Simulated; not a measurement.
All-electron atom: the cerium ion Ce8+ in [Kr] 4d(3/2: 4, 5/2: 5) 5s2 5p(1/2: 2, 3/2: 1) (not the ground configuration).

Calculated with a radial shooting solver on a logarithmic mesh with Libxc functionals: Dirac Kohn-Sham, relativistic LDA (MacDonald-Vosko exchange, VWN5 correlation), spin-unpolarised, spherical densities, finite nucleus; Fermi nuclear charge, rms radius 4.8771 fm.

Energy parts (hartree):
| part | energy |
|---|---|
| total | -8825.0885 |
| kinetic | 9440.0785 |
| electron-nucleus | -21264.6832 |
| Hartree | 3184.3500 |
| exchange-correlation | -184.8337 |

Orbitals (lengths in bohr, moments of r in powers of bohr; r(90%) holds 90 % of the orbital's charge):
| orbital | occ. | eigenvalue (hartree) | <r^2> | <r^4> | <1/r> | r(90%) |
|---|---|---|---|---|---|---|
| 1s1/2 | 2 | -1474.077 | 0.0008272 | 1.802e-06 | 63.08 | 0.0445 |
| 2s1/2 | 2 | -240.2378 | 0.01309 | 0.0002958 | 14.88 | 0.163 |
| 2p1/2 | 2 | -227.3758 | 0.009582 | 0.0001856 | 14.87 | 0.145 |
| 2p3/2 | 4 | -211.1350 | 0.01084 | 0.0002310 | 13.48 | 0.153 |
| 3s1/2 | 2 | -55.42189 | 0.08913 | 0.01204 | 5.373 | 0.410 |
| 3p1/2 | 2 | -49.92382 | 0.08384 | 0.01116 | 5.292 | 0.404 |
| 3p3/2 | 4 | -46.72694 | 0.09135 | 0.01317 | 4.943 | 0.420 |
| 3d3/2 | 4 | -37.03304 | 0.07461 | 0.01003 | 4.814 | 0.394 |
| 3d5/2 | 6 | -36.34259 | 0.07674 | 0.01056 | 4.725 | 0.399 |
| 4s1/2 | 2 | -14.72254 | 0.4504 | 0.2931 | 2.259 | 0.906 |
| 4p1/2 | 2 | -12.65598 | 0.4768 | 0.3365 | 2.163 | 0.940 |
| 4p3/2 | 4 | -11.94034 | 0.5151 | 0.3921 | 2.049 | 0.977 |
| 4d3/2 | 4 | -8.50833 | 0.5915 | 0.5522 | 1.852 | 1.07 |
| 4d5/2 | 5 | -8.37811 | 0.6055 | 0.5780 | 1.825 | 1.08 |
| 5s1/2 | 2 | -5.16305 | 2.040 | 5.768 | 1.001 | 1.90 |
| 5p1/2 | 2 | -4.47760 | 2.324 | 7.550 | 0.9318 | 2.04 |
| 5p3/2 | 1 | -4.31754 | 2.476 | 8.545 | 0.8958 | 2.10 |

The highest occupied level is 5p3/2 at -117.49 eV. The electron density at the nucleus is 3.784e+05 e/bohr^3.

Cost: the run behind this took 0.11 s of wall time on one thread (processor not recorded).
